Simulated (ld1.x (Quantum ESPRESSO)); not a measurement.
# polonium, TM: configuration errors across variants

ld1.x (Quantum ESPRESSO) 7.5 input, shortened:

```
&input
   title='Po', zed=84., rel=2, dft='PBE', iswitch=3,
   config='[Xe] 4f14 5d10 6s2 6p3', rel_dist='average'
 /
 &inputp
   pseudotype=2, tm=.true., lloc=-2, rcloc=1.40,
   nlcc=.false.
 /
3
6S  1  0   2.00   0.00  1.45  1.45  0.0
6P  2  1   3.00   0.00  1.95  1.95  0.0
5D  3  2  10.00   0.00  1.55  1.55  0.0
 &test
   configts(1)='5d10 6s2 6p3'
 /
```

Open shells are filled in proportion to 2j + 1 (rel_dist='average').

All-electron excitation energies from the reference (eV): (1) 5d10 6s2 6p4 -9.386; (2) 5d10 6s2 6p2 17.197; (3) 5d10 6s2 6p1 42.945; (4) 5d10 6s0 6p6 13.256; (5) 5d10 6s1 6p5 1.784; (6) 5d10 6s1 6p4 11.865; (7) 5d10 6s2 6p4.3 -10.823.

A true bound ghost makes a file unfit for plane-wave use even where its test errors are small: the radial tests pick states by their node count and pass the ghost by.

Errors AE − PS in meV (a dash: test not solved or not reliable):

| change | (1) | (2) | (3) | (4) | (5) | (6) | (7) | bound ghosts |
| --- | --- | --- | --- | --- | --- | --- | --- | --- |
| base | +9.7 | +13 | +42 | -22 | -7.1 | +6.1 | +15 | s, p3/2 |
| wave 5d (bound): rc 1.55 bohr becomes 5d (bound): rc 1.04 bohr | +9.8 | +13 | +42 | -21 | -6.3 | +6.8 | +15 | s, p3/2 |
| wave 5d (bound): rc 1.55 bohr becomes 5d (bound): rc 1.28 bohr | +9.7 | +13 | +42 | -21 | -6.5 | +6.7 | +15 | s, p3/2 |
| wave 5d (bound): rc 1.55 bohr becomes 5d (bound): rc 1.40 bohr | +9.7 | +13 | +42 | -22 | -6.8 | +6.3 | +15 | s, p3/2 |
| wave 5d (bound): rc 1.55 bohr becomes 5d (bound): rc 1.58 bohr | +9.7 | +13 | +42 | -22 | -7.1 | +6.0 | +15 | s, p3/2 |
| wave 5d (bound): rc 1.55 bohr becomes 5d (bound): rc 1.74 bohr | +9.7 | +13 | +42 | -22 | -7.0 | +6.1 | +15 | s, p3/2 |
| wave 5d (bound): rc 1.55 bohr becomes 5d (bound): rc 1.86 bohr | +9.8 | +13 | +42 | -21 | -6.7 | +6.5 | +15 | s, p3/2 |
| wave 5d (bound): rc 1.55 bohr becomes 5d (bound): rc 2.02 bohr | +9.8 | +13 | +42 | -21 | -6.1 | +7.0 | +15 | s, p3/2 |
| wave 5d (bound): rc 1.55 bohr becomes 5d (bound): rc 2.22 bohr | +9.8 | +13 | +42 | -20 | -5.3 | +7.9 | +15 | s, p3/2 |
| wave 5d (bound): rc 1.55 bohr becomes 5d (bound): rc 2.36 bohr | +9.8 | +13 | +42 | -20 | -4.5 | +8.6 | +15 | s, p3/2 |

Give the same row for: wave 5d (bound): rc 1.55 bohr becomes 5d (bound): rc 1.18 bohr.

+9.7, +13, +42, -21, -6.3, +6.8, +15; bound ghosts: s, p3/2.

Cost: 11 timed runs behind this needed 3.2 to 3.8 s of wall time each (median 3.3 s), on one thread (processor not recorded).
